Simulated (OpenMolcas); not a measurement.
## OpenMolcas run: Yb V

Input:

```
&GATEWAY
Coord
1

Yb 0.0 0.0 0.0
Basis=ANO-R0
Group=XYZ
NoMove
AngMom=0.0 0.0 0.0
AMFI
&SEWARD
&RASSCF
FileOrb=start.orb
Symmetry=1
Spin=3
nActEl=12 0 0
Inactive=15 12
Ras2=0 7
CIRoot=21 21 1
SDav=21
CIMx=300
Iter=120 100
PrWF=0.3
OrbListing=Nothing
MaxOrb=0
Atom
>>> COPY $Project.JobIph JOB001
&RASSCF
FileOrb=start.orb
Symmetry=1
Spin=1
nActEl=12 0 0
Inactive=15 12
Ras2=0 7
CIRoot=28 28 1
SDav=28
CIMx=300
Iter=120 100
PrWF=0.3
OrbListing=Nothing
MaxOrb=0
Atom
CIOnly
>>> COPY $Project.JobIph JOB002
&RASSI
NrOfJobIphs=2 21 27
1 2 3 4 5 6 7 8 9 10 11 12 13 14 15 16 17 18 19 20 21
1 2 3 4 5 6 7 8 9 10 11 12 13 14 15 16 17 18 19 20 21 22 23 24 25 26 27
IphNames
JOB001
JOB002
EJob
SpinOrbit
DIPRint=1.0
SOCoupling=1000.0
Subsets=2
MEES
Property=10
'ANGMOM' 1 'ANGMOM' 2 'ANGMOM' 3 'MLTPL  1' 1 'MLTPL  1' 2 'MLTPL  1' 3
'AMFI' 1 'AMFI' 2 'AMFI' 3 'MLTPL  2' 6
SOProperty=3
'ANGMOM' 1 'ANGMOM' 2 'ANGMOM' 3
```

Launched by
```bash
OMP_NUM_THREADS=1 MOLCAS_MEM=2252 MOLCAS_PROJECT=a pymolcas a.inp > a.log  # once for each step of the input, in one work folder
```

A driver script runs the steps one by one and writes start.orb anew before each from the orbitals found so far, so a CI-only block uses the converged orbitals of the first block.

Output, cut to the results:

```
--- SEWARD ---
Basis set label: YB.ANO-R...6S4P2D1F.

      Electronic valence basis set:
      ------------------
      Associated Effective Charge  70.000000 au
      Associated Actual Charge     70.000000 au
      Nuclear Model: Finite nucleus - Gaussian distribution
        Gaussian exponent, Xi/bohr**(-2):  1.53143E+08

      Shell  nPrim  nBasis  Cartesian Spherical Contaminant
         s      25       6        X
         p      20       4        X
         d      12       2                 X
         f      10       1                 X
                  Relativistic X2C integrals
                  Atomic mean-field integrals
--- RASSCF ---
Wave function specifications:
      -----------------------------

      Number of closed shell electrons          54
      Number of electrons in active shells      12
      Max number of holes in RAS1 space          0
      Max nr of electrons in RAS3 space          0
      Number of inactive orbitals               27
      Number of active orbitals                  7
      Number of secondary orbitals               1
      Spin quantum number                      1.0
      State symmetry                             1
Orbital specifications:
      -----------------------

      Symmetry species                           1   2
                                                ag  au
      Frozen orbitals                            0   0
      Inactive orbitals                         15  12
      Active orbitals                            0   7
      RAS1 orbitals                              0   0
      RAS2 orbitals                              0   7
      RAS3 orbitals                              0   0
      Secondary orbitals                         1   0
      Deleted orbitals                           0   0
      Number of basis functions                 16  19
      Number of CSFs                            21
      Number of root(s) required                21
      Iter CI   SX   CI       RASSCF       Energy    max ROT     max BLB   max BLB  Level Ln srch  Step   QN
          iter iter root      energy       change     param      element    value   shift minimum  type update
 Nr of preliminary CI iterations:   1
      Total energies have been shifted. Add               -14000.00 au
        1   1    6    0   -51.08454150    0.00E+00  -6.31E-02   15  16 1  4.55E-01*  0.00   0.00    SX    NO
        2   1    5    0   -51.11568863   -3.11E-02* -4.94E-03   15  16 1  3.55E-02*  0.00   0.00    SX    NO
        3   1    5    0   -51.11587740   -1.89E-04* -3.79E-04   15  16 1  2.72E-03*  0.00   0.00    SX    NO
        4   1    4    0   -51.11587851   -1.11E-06* -2.92E-05   15  16 1  2.09E-04*  0.00   0.00    SX    NO
        5   1    3    0   -51.11587852   -6.57E-09   2.43E-06   15  16 1  1.61E-05   0.00   1.08    QN   YES
      Convergence after  5 iterations
        6   1    3    0   -51.11587852   -4.55E-11   2.43E-06    3  16 1 -3.23E-07   0.00   1.08    QN   YES
      Natural orbitals and occupation numbers for root  1
      sym 2:   1.951882   1.374651   1.673467   2.000000   1.951882   1.673467   1.374651
      Natural orbitals and occupation numbers for root  2
      sym 2:   1.439044   1.439044   1.569589   2.000000   1.991367   1.569589   1.991367
      Natural orbitals and occupation numbers for root  3
      sym 2:   1.954141   1.376806   2.000000   1.669053   1.669053   1.376806   1.954141
::    RASSCF root number  1 Total energy: -14051.15168696
::    RASSCF root number  2 Total energy: -14051.15168696
::    RASSCF root number  3 Total energy: -14051.15168696
::    RASSCF root number  4 Total energy: -14051.15168696
::    RASSCF root number  5 Total energy: -14051.15168696
::    RASSCF root number  6 Total energy: -14051.15168696
::    RASSCF root number  7 Total energy: -14051.15168696
::    RASSCF root number  8 Total energy: -14051.15168696
::    RASSCF root number  9 Total energy: -14051.15168696
::    RASSCF root number 10 Total energy: -14051.15168696
::    RASSCF root number 11 Total energy: -14051.15168696
::    RASSCF root number 12 Total energy: -14051.11587852
::    RASSCF root number 13 Total energy: -14051.11587852
::    RASSCF root number 14 Total energy: -14051.11587852
::    RASSCF root number 15 Total energy: -14051.11587852
::    RASSCF root number 16 Total energy: -14051.11587852
::    RASSCF root number 17 Total energy: -14051.11587852
::    RASSCF root number 18 Total energy: -14051.11587852
...
--- RASSI ---
SPIN-FREE ENERGIES:
  (Shifted by EMIN (a.u.) =     -14051.1516869622)

 SF State       Relative EMIN(au)   Rel lowest level(eV)    D:o, cm**(-1)      L_eff

     1             0.0000000000        0.0000000000              0.0000         5.0
     2             0.0000000000        0.0000000000              0.0000         5.0
     3             0.0000000000        0.0000000000              0.0000         5.0
     4             0.0000000000        0.0000000000              0.0000         5.0
     5             0.0000000000        0.0000000000              0.0000         5.0
     6             0.0000000000        0.0000000000              0.0000         5.0
     7             0.0000000000        0.0000000000              0.0000         5.0
     8             0.0000000000        0.0000000000              0.0000         5.0
     9             0.0000000000        0.0000000000              0.0000         5.0
    10             0.0000000000        0.0000000000              0.0000         5.0
    11             0.0000000000        0.0000000000              0.0000         5.0
    12             0.0358084469        0.9743974786           7859.0457         3.0
    13             0.0358084469        0.9743974786           7859.0457         3.0
    14             0.0358084469        0.9743974786           7859.0457         3.0
    15             0.0358084469        0.9743974786           7859.0457         3.0
    16             0.0358084469        0.9743974786           7859.0457         3.0
    17             0.0358084469        0.9743974786           7859.0457         3.0
    18             0.0358084469        0.9743974786           7859.0457         3.0
    22             0.0405172754        1.1025312295           8892.5141         4.0
    23             0.0405172754        1.1025312295           8892.5141         4.0
    24             0.0405172754        1.1025312295           8892.5141         4.0
...
```

Levels above the lowest, from the spin-orbit matrix, grouped by J:

| Configuration | Term | J | E (cm-1) | Measured (cm-1) | Term weight % | Second |
| --- | --- | --- | --- | --- | --- | --- |
| 4f12 | 3H | 6 | 0.0 | 0.0 | 99 |  |
| 4f12 | 3F | 4 | 6626 |  | 54 | 35 1G |
| 4f12 | 3H | 5 | 8811 | 9580 | 100 |  |
| 4f12 | 3H | 4 | 13825 | 14405 | 57 | 34 3F |
| 4f12 | 3F | 3 | 16670 | 16372 | 100 |  |
| 4f12 | 3F | 2 | 17856 | 16877 | 83 | 16 1D |
| 4f12 | 1G | 4 | 22735 | 24193 | 56 | 32 3H |
| 4f12 | 1D | 2 | 34315 |  | 56 | 29 3P |
| 4f12 | 1I | 6 | 41225 | 39038 | 99 |  |
| 4f12 | 3P | 1 | 45487 | 41081 | 100 |  |
| 4f12 | 3P | 2 | 46460 | 43120 | 70 | 28 1D |
| 4f12 | 3P | 0 | 46906 | 39792 | 100 |  |

Against the 9 measured excited levels shown (the list in Tchang-Brillet, Wyart, Meftah and Ait Mammar, Atoms 6, 52 (2018)) the mean absolute deviation is 2300 cm-1; the largest miss in energy is 4f12 3P0: computed 46906, measured 39792 cm-1 (+17.9 %).

A closer look at single computed levels and their measured partners. Energies are in cm-1, and the miss is computed minus measured.

| Level | Measured | Computed | Miss | Term weight % | Paired by | Pair |
| --- | --- | --- | --- | --- | --- | --- |
| 4f12 3P1 | 41081 | 45487 | +4406 | 100 | name (listed term from a fit) | firm |
| 4f12 3P0 | 39792 | 46906 | +7114 | 100 | name (listed term from a fit) | firm |

"Name" means that the configuration has one term of that name, and list and calculation one level of it with that J. These measured values were read from a digital text, not a scan. As paired, the computed order differs from the listed one for the levels of 4f12 3P. The spin-orbit step lacks a higher 1S term of 4f12, which would mix with 4f12 3P0 and lower it. The pairing is firm, so the calculation misses by these amounts.

Terms from blocks run as CI alone lack orbitals of their own. The basis is small and was not contracted for so high a charge. Measured partners are found by configuration, term and J, whatever the size of the miss. A level has none where the measured list used here lacks it or the names do not pair, as when under 55 % of the level is one term. A level without a partner can miss by more than the paired ones, and the real levels can be mixed otherwise than the computed ones. Only configurations of the active space appear. The first state left out of the spin-orbit step lies near 82000 cm-1 above the lowest spin-free state of the reference (among the parities and spins computed), and the list stops at four fifths of that energy or lower.

The RASSCF and RASSI steps took 7.1 s on 1 thread of Arm Neoverse V2, with other jobs on the host; the integral step is not counted.

The term weight is that of the spin-free term in the level, not the purity of its configuration.
